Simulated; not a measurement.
Input file for the program: R-wB97M-V/def2-TZVPP on AsBH6 (SMILES B.[AsH3]), atoms moved off the minimum.

Input:
```yaml
crystal:
  periodic: [false, false, false]
  atoms:
    - {symbol: B, position_ang: [0.73230098, 1.32539788, 1.04955351]}
    - {symbol: H, position_ang: [1.68653303, 1.21943051, 1.20145272]}
    - {symbol: H, position_ang: [0.33572968, 2.38783282, 0.21477297]}
    - {symbol: H, position_ang: [0.02368568, 1.26243980, 1.92032323]}
    - {symbol: As, position_ang: [-0.21248682, -0.26076476, -0.02562594]}
    - {symbol: H, position_ang: [0.49663420, -0.58352234, -1.64397157]}
    - {symbol: H, position_ang: [-1.59841241, -0.37344171, -0.71763795]}
    - {symbol: H, position_ang: [0.05596229, -1.44906622, 0.46651919]}
basis:
  gaussian:
    orbitals: def2-TZVPP
hamiltonian:
  xc: {name: wB97M-V}
scf: {lower_state_search: off}
output: {forces: true}
```

Output:

```
WARN dft: RAYON_NUM_THREADS=1 ignored (pool sized by the plan → 1); use --threads N
Functional definition: wB97M-V
these checks for a lower state are left out or cut short: stability, starts, cluster_reference, orbital_swaps, neighbouring_geometries, increment
integrals: 0.09 GiB planned
927 factors; their error is unknown
integrals: 0.12 GiB planned
233 factors; integrals over basis functions are off by at most 2.0e-5 eV
mean field: 0.81 GiB planned
mean field evaluation 1: about -61604.7163 eV, gradient 3.1e1 eV
mean field evaluation 2: about -61606.4263 eV, gradient 2.2e1 eV
mean field evaluation 4: about -61607.4629 eV, gradient 1.1e0 eV
mean field evaluation 8: about -61607.6134 eV, gradient 3.3e-1 eV
mean field evaluation 16: about -61607.6135 eV, gradient 6.8e-4 eV
mean field -61607.61351588 eV, -2264.0380375682 hartree, gradient 7.4e-6 eV, S^2 0.000000; 0 other end points of the search recorded, 0 dependent functions left out
the calculation of the forces begins
reference -61607.61356613 eV, -2264.0380394149 hartree; 22, 22 occupied and 141, 141 virtual orbitals, 927 factors
Total energy: -61607.61356613 eV, -2264.0380394149 hartree
Atom 0 at     0.732301     1.325398     1.049554 Å, force    -9.685179     3.634939    -4.376149 eV/Å
Atom 1 at     1.686533     1.219431     1.201453 Å, force     9.089469    -1.596666     0.981842 eV/Å
Atom 2 at     0.335730     2.387833     0.214773 Å, force     0.858401    -1.969542     1.590613 eV/Å
Atom 3 at     0.023686     1.262440     1.920323 Å, force    -1.171535     0.074112     1.813604 eV/Å
Atom 4 at    -0.212487    -0.260765    -0.025626 Å, force     0.583885     4.635194    -5.814515 eV/Å
Atom 5 at     0.496634    -0.583522    -1.643972 Å, force    -0.966686     0.496511     2.738149 eV/Å
Atom 6 at    -1.598412    -0.373442    -0.717638 Å, force     0.671555     0.118218     1.041792 eV/Å
Atom 7 at     0.055962    -1.449066     0.466519 Å, force     0.620090    -5.392766     2.024664 eV/Å
Dipole moment:    -0.336820    -0.693996    -0.233045 e Å
Checks for a lower state left out: stability, starts, cluster_reference, orbital_swaps, neighbouring_geometries, increment
```

Self-consistency was reached.

Cost: around 11 core-seconds (rough).
